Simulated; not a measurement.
Species: Ds. Configuration: [Hg] 5f14 6p4 6d9 7s1 6f2 (a chosen configuration; the ground configuration is not known).

Calculated with a radial shooting solver on a logarithmic mesh with Libxc functionals: scalar-relativistic Kohn-Sham, LDA (Slater exchange, Perdew-Zunger correlation), spin-unpolarised, spherical densities, finite nucleus; Fermi nuclear charge, rms radius 6.05 fm (estimated from 0.836 A^(1/3) + 0.57 fm).

Energy parts (eV):
total: -1214952.03
kinetic: 1582209.15
electron-nucleus: -3213503.38
Hartree: 433688.99
exchange-correlation: -17346.80

Orbitals (lengths in bohr, moments of r in powers of bohr; <r^-3> diverges for s and p1/2):
\begin{tabular}{lrrrrr}
orbital & occ. & eigenvalue (eV) & <r^-3> & <1/r> & <r> \\ \hline
1s & 2 & -182810.1 & - & 178.3 & 0.01016 \\
2s & 2 & -36894.10 & - & 42.13 & 0.04265 \\
2p & 6 & -28105.08 & 106300 & 30.60 & 0.04256 \\
3s & 2 & -9846.915 & - & 15.09 & 0.1111 \\
3p & 6 & -7495.549 & 27750 & 11.96 & 0.1202 \\
3d & 10 & -6007.932 & 2504 & 10.80 & 0.1107 \\
4s & 2 & -2791.360 & - & 6.605 & 0.2372 \\
4p & 6 & -2029.766 & 7986 & 5.421 & 0.2649 \\
4d & 10 & -1463.799 & 677.8 & 4.856 & 0.2735 \\
4f & 14 & -929.7715 & 158.9 & 4.502 & 0.2601 \\
5s & 2 & -721.4900 & - & 3.126 & 0.4696 \\
5p & 6 & -468.6467 & 2257 & 2.571 & 0.5416 \\
5d & 10 & -264.3889 & 167.5 & 2.189 & 0.6133 \\
5f & 14 & -77.0762 & 27.57 & 1.739 & 0.7469 \\
6s & 2 & -139.0158 & - & 1.407 & 0.9681 \\
6p & 4 & -72.1301 & 442.5 & 1.089 & 1.206 \\
6d & 9 & -21.7913 & 19.61 & 0.7552 & 1.702 \\
6f & 2 & -0.6003 & 0.01679 & 0.1175 & 10.23 \\
7s & 1 & -20.7419 & - & 0.5499 & 2.313 \\
\end{tabular}

The highest occupied level is 6f at -0.600 eV. The density falls to 0.001 e/bohr^3 at r = 4.00 bohr.

Time and hardware: the run behind this took 0.26 s of wall time on one thread (processor not recorded).
